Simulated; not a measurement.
Born–Oppenheimer molecular dynamics of Cl3FGeH2O (8 atoms, charge 0, multiplicity 1). It starts at the highest image of a converged band. Of that band: The profile has 2 maxima (images 3, 6) with wells between them (image 5): this band takes more than one step, which may be the mechanism or a detour left from its start path. A vibrational analysis at the climbing image gives one clearly imaginary mode, 575i cm⁻¹: a first-order saddle point.

The calculation used RKS BLYP-D4/def2-SVP.

* ensemble: NVE (velocity Verlet)
* time step: 0.5 fs
* steps asked: 200
* starting velocities drawn for: 300 K
* seed: 6959

Frames 1 fs apart, positions in Å.

Velocities at 35 fs (Å/ps):

```
Ge 0.80 -3.31 -0.64
O -6.74 4.73 10.84
H 1.56 23.04 0.28
Cl 0.83 2.03 -1.52
Cl 2.01 -2.99 0.35
Cl -1.02 2.44 0.43
F -0.42 4.50 -6.34
H -8.15 3.86 18.84
```

```xyz
8
Properties=species:S:1:pos:R:3 time_fs=35 energy_less_start_eV=-0.126 T=464
Ge 0.191 -0.307 -0.012
O -0.030 0.028 2.138
H -0.902 0.018 2.649
Cl 1.999 0.381 -0.999
Cl -1.129 1.513 -0.361
Cl -1.220 -1.662 -1.037
F 1.033 -1.707 0.821
H 0.449 -0.800 2.313
8
Properties=species:S:1:pos:R:3 time_fs=36 energy_less_start_eV=-0.152 T=497
Ge 0.192 -0.311 -0.012
O -0.037 0.033 2.149
H -0.896 0.041 2.646
Cl 2.000 0.383 -1.000
Cl -1.127 1.510 -0.361
Cl -1.221 -1.659 -1.036
F 1.032 -1.702 0.815
H 0.442 -0.800 2.333
8
Properties=species:S:1:pos:R:3 time_fs=37 energy_less_start_eV=-0.159 T=505
Ge 0.192 -0.314 -0.013
O -0.044 0.038 2.160
H -0.886 0.064 2.638
Cl 2.001 0.385 -1.002
Cl -1.125 1.507 -0.360
Cl -1.222 -1.657 -1.036
F 1.032 -1.697 0.809
H 0.436 -0.805 2.356
8
Properties=species:S:1:pos:R:3 time_fs=38 energy_less_start_eV=-0.139 T=480
Ge 0.193 -0.317 -0.014
O -0.051 0.044 2.171
H -0.882 0.087 2.630
Cl 2.002 0.387 -1.003
Cl -1.122 1.504 -0.360
Cl -1.223 -1.655 -1.035
F 1.031 -1.692 0.803
H 0.429 -0.810 2.381
8
Properties=species:S:1:pos:R:3 time_fs=39 energy_less_start_eV=-0.130 T=469
Ge 0.193 -0.321 -0.015
O -0.057 0.049 2.181
H -0.890 0.110 2.628
Cl 2.002 0.389 -1.005
Cl -1.120 1.501 -0.359
Cl -1.224 -1.652 -1.035
F 1.031 -1.688 0.797
H 0.417 -0.811 2.407
8
Properties=species:S:1:pos:R:3 time_fs=40 energy_less_start_eV=-0.149 T=493
Ge 0.194 -0.324 -0.016
O -0.061 0.053 2.191
H -0.912 0.133 2.632
Cl 2.003 0.391 -1.006
Cl -1.117 1.498 -0.358
Cl -1.225 -1.650 -1.034
F 1.030 -1.683 0.792
H 0.400 -0.806 2.432
8
Properties=species:S:1:pos:R:3 time_fs=41 energy_less_start_eV=-0.160 T=506
Ge 0.194 -0.327 -0.017
O -0.064 0.057 2.200
H -0.941 0.155 2.639
Cl 2.004 0.393 -1.008
Cl -1.115 1.494 -0.357
Cl -1.226 -1.648 -1.034
F 1.030 -1.677 0.786
H 0.378 -0.795 2.458
8
Properties=species:S:1:pos:R:3 time_fs=42 energy_less_start_eV=-0.145 T=488
Ge 0.194 -0.330 -0.019
O -0.068 0.061 2.209
H -0.968 0.176 2.644
Cl 2.005 0.396 -1.009
Cl -1.112 1.491 -0.355
Cl -1.227 -1.646 -1.034
F 1.030 -1.673 0.782
H 0.352 -0.782 2.484
8
Properties=species:S:1:pos:R:3 time_fs=43 energy_less_start_eV=-0.127 T=465
Ge 0.194 -0.333 -0.020
O -0.071 0.066 2.218
H -0.986 0.194 2.643
Cl 2.006 0.398 -1.011
Cl -1.109 1.488 -0.354
Cl -1.228 -1.644 -1.033
F 1.029 -1.668 0.777
H 0.324 -0.770 2.513
8
Properties=species:S:1:pos:R:3 time_fs=44 energy_less_start_eV=-0.132 T=471
Ge 0.195 -0.336 -0.022
O -0.076 0.070 2.227
H -0.990 0.209 2.635
Cl 2.007 0.400 -1.012
Cl -1.107 1.484 -0.352
Cl -1.228 -1.642 -1.033
F 1.029 -1.663 0.773
H 0.296 -0.764 2.545
8
Properties=species:S:1:pos:R:3 time_fs=45 energy_less_start_eV=-0.151 T=495
Ge 0.195 -0.339 -0.023
O -0.081 0.075 2.236
H -0.984 0.221 2.622
Cl 2.008 0.402 -1.014
Cl -1.104 1.481 -0.351
Cl -1.229 -1.640 -1.032
F 1.029 -1.659 0.770
H 0.269 -0.765 2.581
8
Properties=species:S:1:pos:R:3 time_fs=46 energy_less_start_eV=-0.149 T=492
Ge 0.194 -0.342 -0.025
O -0.086 0.081 2.245
H -0.973 0.233 2.604
Cl 2.009 0.404 -1.015
Cl -1.101 1.478 -0.349
Cl -1.230 -1.638 -1.032
F 1.030 -1.654 0.767
H 0.243 -0.769 2.618
```

Of the whole run (100 fs, mean temperature of the second half 437 K): The conserved energy stayed within 0.13 meV per atom of its start (net change 0.002 meV per atom), so the integration is sound. The kinetic energy rose, since the run started high on the potential surface and went downhill. It ends in pieces (Cl3FGe + H2O), so much of that is their flight and rotation, not heat. A run of 0.1 ps of so small a system gives no equilibrium averages. The orbitals stay closed-shell, which can raise the energy where a bond breaks towards radicals; this wasn't checked here.

Time of the run: 2.2 min on 4 threads of AMD EPYC 9R45 96-Core Processor (Zen 5), with other jobs on the host, peak memory 0.21 GiB.
